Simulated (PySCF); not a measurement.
AlCl, triplet, geometry from GFN2-xTB of the parent state (such geometries of metal compounds can be far from the true shape).

The PySCF input:
```python
from pyscf import gto, scf, mp

mol = gto.M(
    atom='''
Al   -0.000000   -0.000000   -1.154140
Cl    0.000000    0.000000    0.882577
''',
    basis='pcseg-1',
    charge=0,
    spin=2,
    verbose=3,
)

mf = scf.UHF(mol)
mf.kernel()

pt = mp.MP2(mf)
pt.kernel()
print('E(MP2) = %.10f' % pt.e_tot)
mf.analyze()
```

Q: Estimate the SCF-reference dipole moment that MP2/pcseg-1 (PySCF) returns for this input.

A: 2.36 D

Q: Give the SCF-reference <S^2> at the level MP2/pcseg-1.

A: 2.002

Q: Estimate the MP2 correlation energy that MP2/pcseg-1 returns for this input.

A: -0.1627 Eh

Q: What is the computed number of basis functions (MP2/pcseg-1)?

A: 36

Q: What is the computed nuclear repulsion energy (MP2/pcseg-1)?

A: 57.4199 Eh

Q: What SCF-reference HOMO energy does MP2/pcseg-1 give?

A: -6.49 eV

These values belong to the state on which the SCF converged, which isn't shown to be the lowest.
